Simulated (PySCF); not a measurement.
## Correlation energy of O⁻ (oxygen, charge -1)

[He] 2s2 2p5, 2P determinant. Calculation: PySCF 2.14, in dyall-acv3z (15s9p4d2f, 76 functions); scalar relativity by spin-free X2C-1e. Frozen: nothing; 9 electrons correlated; the 5 highest virtual orbitals of each spin left out.

```
  level  correlation energy (mhartree)
   CCSD                        -285.97
    (T)                          -9.60
CCSD(T)                        -295.57
```

Diagnostics: T1 = 0.021, D1 = 0.0474, largest double amplitude 0.040.

Task: Is a single reference adequate?

Result: Yes: T1 lies below 0.03 and no double amplitude reaches 0.07.
